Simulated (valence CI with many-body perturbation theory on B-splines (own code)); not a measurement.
**Valence orbitals of Ac58+**

Computed by valence CI with perturbative core correlation (CI+MBPT): three valence electrons over a frozen Dirac-Fock core [Ar] 3d10, radial functions for each j: 11 s, 11 p, 10 d, 8 f, 5 g, 2 h, with the one-electron correlation potential Σ1, the two-electron term Σ2, the three-electron term Σ3, Breit, model QED; selected CI, second order for the rest, scaled by the run's own slope (own B-spline code, finite nucleus).

The last digits are not significant, and no measured levels were compared; by estimate large intervals hold to a few tenths of a per cent, small ones and those within an open d or f shell to about a per cent.

These are the spectroscopic orbitals of the CI (the correlating ones are not listed), shaped by the core and the other valence electrons. h is the expectation value of the core's Dirac-Fock operator, without the valence repulsion; Σ1 is computed up to l = 3 at one energy for each symmetry, that of its lowest orbital but kept below the first core excitation, so for empty shells it is not the orbital's own correlation shift; Breit and QED include the response of the core.

| Orbital | h (hartree) | Σ1 (cm⁻¹) | Breit (cm⁻¹) | QED (cm⁻¹) | ⟨r⟩ (bohr) |
| --- | --- | --- | --- | --- | --- |
| 4s1/2 | -153.65 | -16470 | 32493 | 24796 | 0.3016 |
| 5s1/2 | -92.556 | -6106 | 14727 | 11580 | 0.5011 |
| 6s1/2 | -61.855 | -2997 | 7742 | 6249 | 0.7527 |
| 7s1/2 | -44.245 | -1720 | 4629 | 3763 | 1.054 |
| 8s1/2 | -33.211 | -1085 | 2989 | 2440 | 1.407 |
| 9s1/2 | -25.844 | -730 | 2042 | 1672 | 1.810 |
| 4p1/2 | -148.57 | -17929 | 50925 | 2757 | 0.2963 |
| 5p1/2 | -90.062 | -6676 | 23260 | 1300 | 0.5003 |
| 6p1/2 | -60.464 | -3328 | 12389 | 715 | 0.7549 |
| 7p1/2 | -43.393 | -1924 | 7470 | 435 | 1.060 |
| 8p1/2 | -32.653 | -1219 | 4850 | 284 | 1.416 |
| 9p1/2 | -25.458 | -824 | 3327 | 195 | 1.823 |
| 4p3/2 | -138.56 | -14331 | 27224 | 4202 | 0.3193 |
| 5p3/2 | -85.301 | -5760 | 12710 | 2005 | 0.5295 |
| 6p3/2 | -57.829 | -2965 | 7790 | 1113 | 0.7903 |
| 7p3/2 | -41.783 | -1745 | 4744 | 682 | 1.102 |
| 8p3/2 | -31.598 | -1119 | 3103 | 447 | 1.464 |
| 9p3/2 | -24.73 | -762 | 2141 | 309 | 1.877 |
| 4d3/2 | -131.09 | -17125 | 22988 | -929 | 0.3046 |
| 5d3/2 | -81.701 | -6666 | 10884 | -402 | 0.5207 |
| 6d3/2 | -55.823 | -3404 | 6002 | -213 | 0.7870 |
| 7d3/2 | -40.552 | -1999 | 3670 | -127 | 1.104 |
| 8d3/2 | -30.789 | -1281 | 2408 | -81.7 | 1.472 |
| 4d5/2 | -128.99 | -15719 | 14725 | 143 | 0.3106 |
| 5d5/2 | -80.673 | -6113 | 6679 | 110 | 0.5282 |
| 6d5/2 | -55.242 | -3125 | 3703 | 73.3 | 0.7960 |
| 7d5/2 | -40.192 | -1837 | 2243 | 49.3 | 1.115 |
| 8d5/2 | -30.55 | -1179 | 1463 | 34.2 | 1.484 |
| 4f5/2 | -121.18 | -16223 | 10273 | -777 | 0.2782 |
| 5f5/2 | -77.169 | -5351 | 4367 | -369 | 0.5024 |
| 6f5/2 | -53.333 | -2685 | 2285 | -206 | 0.7757 |
| 7f5/2 | -39.032 | -1584 | 1364 | -127 | 1.100 |
| 4f7/2 | -120.55 | -15169 | 4781 | -322 | 0.2807 |
| 5f7/2 | -76.822 | -5029 | 2089 | -137 | 0.5055 |
| 6f7/2 | -53.127 | -2541 | 1133 | -73.1 | 0.7794 |
| 7f7/2 | -38.901 | -1505 | 686 | -43.9 | 1.104 |
| 5g7/2 | -74.917 |  | 571 | -101 | 0.4556 |
| 6g7/2 | -52.066 |  | 456 | -68.8 | 0.7320 |
| 7g7/2 | -38.248 |  | 316 | -46.6 | 1.060 |
| 5g9/2 | -74.767 |  | 64.6 | 5.6 | 0.4571 |
| 6g9/2 | -51.977 |  | 54.1 | -6.0 | 0.7338 |
| 7g9/2 | -38.191 |  | 35.1 | -6.6 | 1.062 |
| 6h9/2 | -51.771 |  |  |  | 0.6566 |
| 6h11/2 | -51.714 |  |  |  | 0.6578 |

Among the shells of the start configuration 4s2 4p1, Σ1 is largest in size for 4p1/2, where it is 0.055 % of h.

Lowest root of each symmetry, sizes in configuration state functions:

```tsv
J	Parity	Roots	Reference	Variational	Second order	Change by selected CI (cm⁻¹)	Change by second order (cm⁻¹)
1/2	even	13	79	9543	9174	-3304	0
3/2	even	21	133	16733	12656	-2082	0
5/2	even	23	148	20891	15940	-2828	0
7/2	even	16	121	19839	18226	-3881	-3
9/2	even	9	83	14286	19993	-4518	-4
11/2	even	2	40	7557	15698	-2808	-5
1/2	odd	14	79	10747	6686	-3337	0
3/2	odd	25	131	19620	12761	-3083	0
5/2	odd	26	139	23441	13362	-3073	-1
7/2	odd	22	118	22878	15246	-3219	-1
9/2	odd	13	77	18723	15516	-1831	-1
11/2	odd	6	41	12095	15251	-4766	-3
13/2	odd	2	14	6133	13378	-4137	-3
```

Timing: a run of the calculation behind this took 1.7 min (wall time) on one thread of Arm Neoverse V1. The host was shared with other jobs, which can slow a run.
